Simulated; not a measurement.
`C=N[SiH2][TeH]` + HBr → `C=N[SiH2]Br` + H₂Te  (ligand exchange at the Si–Te bond)

Gas-phase electronic energies from the program, PBE0-D4/def2-TZVP geometries. CCSD(T)/CBS is the MP2 limit (def2-TZVPP, def2-QZVPP) plus CCSD(T) − MP2 in def2-TZVPP, frozen cores. Functionals use def2-TZVPP. def2 core potentials past Kr. For Br, Te outer-core shells are correlated without core-valence functions, which leaves a few kJ/mol of doubt a bond. Scalar relativity is left out up to krypton. One conformer a species, not always the lowest.

`C=N[SiH2][TeH]`:

Z-matrix (Å, degrees):
```
Si
N 1 1.736
Te 1 2.508 2 116.0
H 1 1.482 2 107.6 3 117.9
H 1 1.481 2 107.2 3 -122.5
C 2 1.256 1 127.0 3 0.2
H 3 1.658 1 91.3 2 -78.1
H 6 1.101 2 123.7 1 -0.0
H 6 1.096 2 120.0 1 -179.9
```

HBr:

```xyz
2

Br   -0.407    0.275    0.513
H     0.407   -0.275   -0.513
```

`C=N[SiH2]Br`:

Z-matrix (Å, degrees):
```
Si
N 1 1.735
Br 1 2.213 2 108.0
H 1 1.488 2 112.6 3 118.7
H 1 1.478 2 108.7 3 -117.3
C 2 1.259 1 122.8 3 -115.2
H 6 1.102 2 124.3 1 0.3
H 6 1.096 2 120.1 1 -179.7
```

H₂Te:

Cartesian coordinates in Å:
```
Te 0.684 0.361 0.079
H -0.898 0.803 0.284
H 0.214 -1.164 -0.363
```

Problem. Is it downhill or uphill in electronic energy at CCSD(T)/CBS, and by how much? (An estimate is asked.)

Solution. The calculation gave: Downhill: ΔE = -24.4 kJ/mol.

Problem. What do these levels give: ωB97M-V, PBE, MP2/def2-QZVPP, SCS-MP2/def2-QZVPP, HF/CBS(def2), CCSD/CBS(def2)? (An estimate is asked.)

Solution. The program gave: ωB97M-V -29.3, PBE -19.7, MP2/def2-QZVPP -22.8, SCS-MP2/def2-QZVPP -27.1, HF/CBS(def2) -43.6, CCSD/CBS(def2) -27.5 kJ/mol.

Largest T1 diagnostic among the species: 0.013.

The D4 term adds +5.3 kJ/mol with B3LYP and +3.0 kJ/mol with PBE0; it sums over pairs of atoms, weighted by their polarisabilities, and B3LYP, whose exchange is more repulsive, gets the larger term. In def2-TZVPP, CCSD(T) changes the Hartree–Fock value by +16.7 kJ/mol (the triples alone add +3.1 kJ/mol) and MP2 changes it by +19.4 kJ/mol. From PBE to PBE0 (25 % exact exchange), in def2-TZVPP and without D4, ΔE moves by −4.1 kJ/mol.

B3LYP here is the variant with VWN-RPA as its local correlation; programs differ in this.

Wall times of runs on species here (2 to 9 atoms): PBE0-D4/def2-TZVPP single point (4 runs), 0.25 to 4.4 s each on 2 to 4 threads; B97M-V/def2-TZVPP single point (3 runs), 0.9 to 7 s each on 2 to 4 threads; wB97M-V/def2-TZVPP single point (4 runs), 0.95 to 13 s each on 2 to 4 threads; CCSD(T)/def2-QZVPP single point (2 runs), 3 to 6.5 s each on 2 threads; MP2/def2-QZVPP single point (2 runs), 11 to 20 s each on 4 threads; CCSD(T)/def2-TZVPP single point (4 runs), 0.75 s to 1.7 min each on 2 to 4 threads. They ran on various AMD EPYC, Arm Neoverse and Intel Xeon processors (where recorded). Some hosts were shared, so the times are rough. The program was a development build.
